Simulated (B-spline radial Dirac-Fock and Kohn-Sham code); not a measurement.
Model: multi-electron Dirac-Fock with separately optimised hole states, Breit and Lamb-shift corrections added in first order. Program: an atomic code on a B-spline grid. Free atoms and ions in their tabulated ground configurations, energies from the vacuum level.

Q: Order these levels by binding energy, lowest first.
A. Bk 4d3/2
B. Pu 4p3/2
C. Fm³⁺ 4d5/2
D. Ho⁶⁺ 3d3/2
E. Pm⁵⁺ 3p3/2
F. Ba²⁺ 3d3/2

A: F (818.3 eV), A (963.4 eV), C (1042.5 eV), B (1133.2 eV), E (1441.8 eV), D (1491.7 eV).

Q: Order these levels by binding energy, lowest first.
A. Rn²⁺ 2s
B. Fm⁺ 2p1/2
C. As⁺ 1s
D. Md⁷⁺ 2p3/2
E. Se⁺ 1s
F. Bh²⁺ 2p3/2

A: C (11886.0 eV), E (12676.7 eV), A (18083.0 eV), D (21481.2 eV), F (24476.5 eV), B (26652.4 eV).

Values without a named source are computed, but for edge energies of neutral atoms, which are taken from tables.
